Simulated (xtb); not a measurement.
xtb input:

```bash
xtb mol.xyz --gfn 2 --sp --chrg 0 --uhf 1
```
mol.xyz:
```
17

C      2.54674528    -0.04705246    -0.31440095
C      1.23358905     0.72354807    -0.35065719
C      0.00704482    -0.15042784    -0.03451589
C     -1.33656223     0.57477467    -0.22684733
C     -2.54272515    -0.34165685    -0.06922994
O      0.10159550    -0.77784999     1.17432026
H      2.56947949    -0.82205502    -1.08472218
H      2.68177655    -0.53270224     0.65195987
H      3.39586080     0.61641440    -0.48523186
H      1.08481227     1.18050080    -1.33257912
H      1.25374579     1.54141593     0.37563504
H      0.02274799    -1.01120513    -0.74287012
H     -1.38106277     1.38889983     0.50255958
H     -1.33613580     1.04036403    -1.21595671
H     -2.52774836    -0.83425599     0.90291418
H     -3.47500621     0.21869373    -0.15424704
H     -2.54978438    -1.11838401    -0.83811595
```

Task: Predict the final energy.

Result: -20.28917 Eh (GFN2-xTB).
